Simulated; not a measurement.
Program: an electronic-structure code.

input.yaml

```yaml
crystal:
  periodic: [false, false, false]
  atoms:
    - { symbol: S, position_ang: [-1.762546, 0.2537, -1.874894] }
    - { symbol: Si, position_ang: [-0.928943, 0.246052, 0.102841] }
    - { symbol: C, position_ang: [0.275753, -1.177612, 0.372254] }
    - { symbol: Ge, position_ang: [1.343583, 0.53183, 0.383655] }
    - { symbol: H, position_ang: [-1.899247, 1.597722, -1.951034] }
    - { symbol: H, position_ang: [-1.900045, 0.527202, 1.198712] }
    - { symbol: H, position_ang: [0.224706, -1.718045, 1.327193] }
    - { symbol: H, position_ang: [0.472128, -1.855368, -0.469227] }
    - { symbol: H, position_ang: [1.985435, 0.858661, 1.732588] }
    - { symbol: H, position_ang: [2.272176, 0.684657, -0.819188] }
basis:
  gaussian: { orbitals: def2-SVP }
hamiltonian:
  xc: r2scan
  dispersion: d4
neb:
  order_check: false
  images: 5
  f_tol: 0.05
  max_iterations: 8
  final_atoms:
    - { symbol: S, position_ang: [-2.19556504, 0.74692964, -1.48595237] }
    - { symbol: Si, position_ang: [-0.99504799, 0.3235799, 0.24348717] }
    - { symbol: C, position_ang: [0.21877285, -1.11238746, 0.28057086] }
    - { symbol: Ge, position_ang: [1.28827241, 0.60492138, 0.42693229] }
    - { symbol: H, position_ang: [-1.15514884, 0.71764054, -2.34905026] }
    - { symbol: H, position_ang: [-1.87538702, 0.48015738, 1.43172738] }
    - { symbol: H, position_ang: [0.2017619, -1.7839482, 1.15093948] }
    - { symbol: H, position_ang: [0.40060219, -1.67145087, -0.64845471] }
    - { symbol: H, position_ang: [2.02217474, 0.81033152, 1.75404189] }
    - { symbol: H, position_ang: [2.17256481, 0.83302518, -0.80134174] }
  initial_path:
    images:
      - { positions_ang: [[-1.762546, 0.2537, -1.874894], [-0.928943, 0.246052, 0.102841], [0.275753, -1.177612, 0.372254], [1.343583, 0.53183, 0.383655], [-1.899247, 1.597722, -1.951034], [-1.900045, 0.527202, 1.198712], [0.224706, -1.718045, 1.327193], [0.472128, -1.855368, -0.469227], [1.985435, 0.858661, 1.732588], [2.272176, 0.684657, -0.819188]] }
      - { positions_ang: [[-1.82245874, 0.31981308, -1.79424012], [-1.00975722, 0.18885372, 0.16820617], [0.24385201, -1.15635168, 0.34274031], [1.30313211, 0.54996393, 0.35897492], [-1.50427905, 1.41274233, -1.99642922], [-1.87018137, 0.53147576, 1.3139735], [0.2637393, -1.70768849, 1.29854801], [0.43650027, -1.78739501, -0.53553345], [1.92499216, 0.85282852, 1.7370707], [2.11746054, 0.74455683, -0.89041082]] }
      - { positions_ang: [[-1.88237147, 0.38592616, -1.71358623], [-1.09057143, 0.13165544, 0.23357134], [0.21195102, -1.13509135, 0.31322663], [1.26268121, 0.56809786, 0.33429485], [-1.1093111, 1.22776267, -2.04182444], [-1.84031775, 0.53574953, 1.42923499], [0.3027726, -1.69733198, 1.26990302], [0.40087253, -1.71942201, -0.6018399], [1.86454932, 0.84699603, 1.74155339], [1.96274508, 0.80445666, -0.96163365]] }
      - { positions_ang: [[-1.94228421, 0.45203924, -1.63293235], [-1.17138565, 0.07445716, 0.29893651], [0.18005003, -1.11383103, 0.28371294], [1.22223032, 0.58623179, 0.30961477], [-0.71434314, 1.042783, -2.08721965], [-1.81045412, 0.54002329, 1.54449649], [0.34180589, -1.68697547, 1.24125803], [0.3652448, -1.65144902, -0.66814636], [1.80410647, 0.84116355, 1.74603609], [1.80802961, 0.8643565, -1.03285647]] }
      - { positions_ang: [[-2.02671116, 0.55033604, -1.58393902], [-1.11260643, 0.15749807, 0.2804534], [0.19295764, -1.11334984, 0.28266558], [1.24424435, 0.59246165, 0.34872061], [-0.86127838, 0.93440218, -2.17449652], [-1.83209842, 0.52006798, 1.50690678], [0.29512456, -1.71929971, 1.21115185], [0.3770306, -1.6581163, -0.66158247], [1.87679589, 0.83088621, 1.74870469], [1.92954135, 0.85391272, -0.95568489]] }
      - { positions_ang: [[-2.1111381, 0.64863284, -1.5349457], [-1.05382721, 0.24053899, 0.26197028], [0.20586524, -1.11286865, 0.28161822], [1.26625838, 0.59869151, 0.38782645], [-1.00821361, 0.82602136, -2.26177339], [-1.85374272, 0.50011268, 1.46931708], [0.24844323, -1.75162396, 1.18104566], [0.38881639, -1.66478359, -0.65501859], [1.94948532, 0.82060886, 1.75137329], [2.05105308, 0.84346895, -0.87851332]] }
      - { positions_ang: [[-2.19556504, 0.74692964, -1.48595237], [-0.99504799, 0.3235799, 0.24348717], [0.21877285, -1.11238746, 0.28057086], [1.28827241, 0.60492138, 0.42693229], [-1.15514884, 0.71764054, -2.34905026], [-1.87538702, 0.48015738, 1.43172738], [0.2017619, -1.7839482, 1.15093948], [0.40060219, -1.67145087, -0.64845471], [2.02217474, 0.81033152, 1.75404189], [2.17256481, 0.83302518, -0.80134174]] }
  n_images: 5
```

Launched with:

```bash
$ dft run input.yaml --threads 2 --pin off --max-ram 3072MiB --backend cpu --events-out ev --progress --plain --runs-dir out
```

Question: What does the program answer?

Answer: The program refused the input.

```
Error: YAML parse error: error: line 44 column 3: unknown field `n_images`, expected one of images, spring, climbing, order_check, relax_end_points, f_tol, exx_force_gate, max_iterations, max_displacement, density_extrapolation, optimiser, initial_path, freeze_fraction, magnetization_jump, magnetization_bend, levels_near_fermi, parallel_images, constraints, final_atoms
  --> <input>:44:3
   |
42 |       - { positions_ang: [[-2.1111381, 0.64863284, -1.5349457], [-1…
43 |       - { positions_ang: [[-2.19556504, 0.74692964, -1.48595237], […
44 |   n_images: 5
   |   ^ unknown field `n_images`, expected one of images, spring, climbing, order_check, relax_end_points, f_tol, exx_force_gate, max_iterations, max_displacement, density_extrapolation, optimiser, initial_path, freeze_fraction, magnetization_jump, magnetization_bend, levels_near_fermi, parallel_images, constraints, final_atoms
```

The r2SCAN-D4/def2-SVP path search behind this (10 atoms in its input) lasted 0.05 s of wall time on 2 threads of AMD EPYC 7R13 (Zen 3). The host was shared with other jobs. The program was a development build.
